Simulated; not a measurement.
Harmonic frequencies (cm⁻¹) at PBE0-D4/def2-TZVP from the program: 120, 129, 173, 176, 200, 203, 348, 516, 577, 753, 804, 811, 1277, 1436, 1438, 3058, 3151, 3157.

**Question.** Which molecule is it?
A. `F[Si](F)(F)[Si](F)(F)F`
B. `C[SiH](F)C#N`
C. `ClC[SiH](Cl)I`
D. `C[Si](Cl)(Cl)I`

**Answer.** D.

Wall-clock times of runs on species here: PBE0-D4/def2-TZVP vibrational analysis (4 runs), 55 s to 3.3 min each. They ran on 2 to 4 threads of AMD EPYC 7R13 or Intel Xeon Platinum 8581C (where recorded), plus one NVIDIA H100 GPU for one of the runs. Some shared hosts and GPUs; development build.
